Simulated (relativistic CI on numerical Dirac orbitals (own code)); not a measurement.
Calculated levels, Cf XXIV

These numbers are calculated, not measured: Dirac-Coulomb-Breit CI, separate exchange-only KLI orbitals for each configuration, model QED (radiative potential, 1s self-energy scaled to tabulated hydrogen-like ionisation energies), unscaled Slater integrals (own radial code, finite nucleus).

Configuration list (outside the closed core [Kr] 4d10 4f14): 5s2 5p6 5d7, 5s2 5p6 5d6 5f, 5s2 5p5 5d8, 5s2 5p6 5d6 6s, 5s2 5p4 5d9, 5s2 5p6 5d6 5g, 5s 5p6 5d8, 5s2 5p6 5d6 6p, 5s2 5p6 5d5 6s2, 5s2 5p6 5d5 5f 6s, 5s2 5p6 5d6 6d, 5p6 5d9, 5s2 5p6 5d5 6p2, 5s2 5p6 5d6 7s, 5s 5p5 5d9, 5s 5p6 5d6 6s2. Levels of other configurations are missing.

The lowest level is 5s2 5p6 5d7 4F_9/2, with 60 % of that term; Hund's rules for 5s2 5p6 5d7 give 4F with J = 9/2, in agreement.

```tsv
No.	Configuration	Term	J	E (eV)	%	Lifetime (s)
1	5s2 5p6 5d7	4F	9/2	0.000	60	
2	5s2 5p6 5d7	2P	3/2	2.690	49	
3	5s2 5p6 5d7	2D	5/2	4.448	50	1.25e+00
4	5s2 5p6 5d7	4F	7/2	14.223	86	2.50e-05
5	5s2 5p6 5d7	2H	9/2	16.278	36	3.97e-05
6	5s2 5p6 5d7	4P	3/2	16.383	36	2.90e-05
7	5s2 5p6 5d7	4P	5/2	16.885	58	4.86e-05
8	5s2 5p6 5d7	4P	1/2	17.268	52	3.56e-05
9	5s2 5p6 5d7	2H	11/2	18.581	100	4.43e-04
10	5s2 5p6 5d7	2F	7/2	19.728	52	1.74e-04
11	5s2 5p6 5d7	2F	5/2	20.649	62	9.33e-05
12	5s2 5p6 5d7	2D	3/2	24.857	88	5.62e-05
13	5s2 5p6 5d7	4F	5/2	30.439	62	1.25e-05
14	5s2 5p6 5d7	4P	3/2	31.207	37	1.57e-05
15	5s2 5p6 5d7	2P	1/2	32.599	52	2.00e-05
16	5s2 5p6 5d7	2H	9/2	33.078	59	2.37e-05
17	5s2 5p6 5d7	2F	7/2	33.623	46	2.31e-05
18	5s2 5p6 5d7	2D	5/2	39.359	70	1.65e-05
19	5s2 5p6 5d7	2D	3/2	48.281	54	8.66e-06
20	5p5 5d8(3F)	4G°	11/2	131.769	87	1.82e-10
21	5p5 5d8(1D)	2D°	5/2	132.798	51	6.74e-11
22	5p5 5d8(3F)	4F°	9/2	132.861	46	4.14e-11
23	5p5 5d8(1D)	2P°	1/2	134.139	37	2.99e-11
24	5p5 5d8(1D)	2F°	7/2	134.418	50	1.05e-10
25	5p5 5d8(3F)	4D°	7/2	135.612	26	2.69e-11
26	5p5 5d8(1D)	2P°	3/2	137.235	22	4.30e-11
27	5d6(3F) 5f	4G°	9/2	138.508	22	2.48e-10
28	5d6(3F) 6s	4F	9/2	138.609	39	1.12e-07
29	5d6(3F) 5f	4H°	11/2	139.033	22	3.05e-10
30	5p5 5d8(3F)	2D°	5/2	139.413	17	1.44e-10
31	5d6(3F) 6s	2F	7/2	140.637	27	3.27e-08
32	5d6(3P) 5f	4D°	3/2	140.680	26	7.66e-10
33	5d6(5D) 5f	6D°	5/2	140.839	14	2.99e-10
34	5d6(3P) 5f	4D°	1/2	140.934	54	8.49e-10
35	5d6(3F) 5f	4H°	13/2	140.989	29	8.99e-08
36	5d6(3P) 6s	4P	5/2	140.993	41	6.88e-08
37	5d6(5D) 5f	4F°	7/2	141.579	15	3.13e-11
38	5d6(3P) 6s	2P	3/2	142.204	28	3.80e-08
39	5p5 5d8(1S)	2P°	3/2	142.422	32	4.81e-11
40	5s2 5p6 5d6 5f	4G°	9/2	142.753	18	9.34e-11
41	5p5 5d8(3F)	2D°	5/2	143.184	19	5.04e-11
42	5d6(3P) 5f	4F°	7/2	143.371	25	1.80e-10
43	5d6(3P) 5f	4F°	3/2	143.619	20	6.28e-11
44	5d6(5D) 5f	4H°	13/2	144.164	27	3.92e-08
45	5d6(3P) 5f	4F°	7/2	144.267	24	2.27e-11
```

Energies count from the lowest computed level; ° marks odd parity; lifetimes are radiative, by E1, M1, E2, M2 decay to levels of this space only; some are left blank where a channel outside the calculation adds to the decay or the decay crosses a small, uncertain gap. Percentages are summed over parent terms; the parents shown are those of the largest component, closed shells are left out there.

The mean weight of the leading LS term, summed over parents, in these 45 levels is 43 %, and that of the leading jj configuration (from the same eigenvectors) 83 %, so jj coupling describes them better and the LS labels are nominal.

At this charge energies of transitions that change n are usually good to better than 1 %, and those within a shell (Δn = 0) to a few per cent. Terms inside the open d or f shell come out 10 to 20 % too wide with unscaled integrals.

LS names give the leading component of a level, which can be under half, so a name can repeat, a term be missing and a line seem to break the LS rules.

Run time: the run behind this took 2.7 s of wall time on one thread (processor not recorded).
